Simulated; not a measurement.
Several starts with the same atoms were relaxed. TiH3(CH3). Multiplicity 1 throughout.

Calculation: PBE-D3(BJ)/def2-TZVP, restricted as run.

```tsv
	start	first stationary point	final structure	point group	ΔE (kcal/mol)
A	seesaw, trans C/H	first-order saddle (C3v; tetrahedral; against the end: another conformation, H–C–Ti–H torsions 60° against 0/120°)	same bonds, tetrahedral	C3v	0.0
B	square planar, trans C/H, H/H	minimum	same bonds, tetrahedral	C3v	0.0
C	seesaw, trans H/H	minimum	same bonds, tetrahedral	C3v	0.0
D	square planar, trans C/H, H/H	minimum	same bonds, tetrahedral	C3v	0.0
E	square pyramidal with the centre at the apex	first-order saddle (C3v; tetrahedral; against the end: another conformation, H–C–Ti–H torsions 60° against 0/120°)	same bonds, tetrahedral	C3v	0.0
```

A symmetric start tends to keep its symmetry and may stop on a saddle point; such points were followed down their imaginary modes. ΔE is the electronic energy of the final structure above the lowest one found. Bonds are judged by distance (1.2 times the sum of covalent radii, 1.32 for bridging hydrogen, 1.5 where pieces are held stiffly; atoms across a flat four-ring of two O, N, S or halogen bridges, and doubly bridged s-block atoms, are not joined). These are local relaxations, not a global search.
